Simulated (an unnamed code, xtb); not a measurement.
One start, two levels: InI3 (intended: SMILES [I][In]([I])[I]), every atom displaced at random, sigma 0.30 A.

```xyz
4

In    -0.1059     0.4125     0.2443
I     -0.2151     1.1864    -2.4541
I      1.9279     0.7189     1.6476
I     -1.6069    -2.3177     0.5622
```
Charge 0, spin multiplicity 1.

With GFN2-xTB as run in xtb the first stationary point (minimum) lies 1.10 eV below the start; the intended bonds are there; point group D3h.

Question: What does PBE0-D3(BJ)/def2-TZVP with def2 ECPs, restricted in the unnamed code give from the same start?

Answer: The same connectivity: the first stationary point (minimum) lies 1.08 eV below the start; the intended bonds are there; point group D3h.
Bond lengths (Å): In1–I2 2.638, In1–I3 2.638, In1–I4 2.638; angles (°): I2–In1–I3 120.0, I2–In1–I4 120.0, I3–In1–I4 120.0.  Bonds are judged by distance (1.2 times the sum of covalent radii, 1.32 for bridging hydrogen, 1.5 where pieces are held stiffly; atoms across a flat four-ring of two O, N, S or halogen bridges, and doubly bridged s-block atoms, are not joined).
